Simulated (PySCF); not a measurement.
Computed IR spectrum (relative IR intensity) of a molecule C₂H₆ClFOSi. Geometry: PBE0-D3(BJ)/def2-SVP. Other conformers were not sampled. All values below come from PBE0-D3(BJ)/def2-SVP (PySCF). Frequencies are harmonic and unscaled.

```csv
ν (cm⁻¹),relative intensity
233,5.0
259,22
269,42
394,29
469,11
543,28
646,9.8
825,100
831,18
914,27
933,81
994,12
1105,2.1
1154,49
1195,7.6
1322,8.0
1382,5.8
1392,2.2
1460,4.2
1475,4.3
2281,59
2965,21
3043,8.4
3132,8.4
3158,3.7
3858,18
```

Q: Which structure fits?
(A) C[C@H](O)[Si@H](F)Cl
(B) O[SiH2]C[C@@H](F)Cl
(C) C[Si@](F)(Cl)CO
(D) OC[C@@H](F)[SiH2]Cl

A: A, C[C@H](O)[Si@H](F)Cl
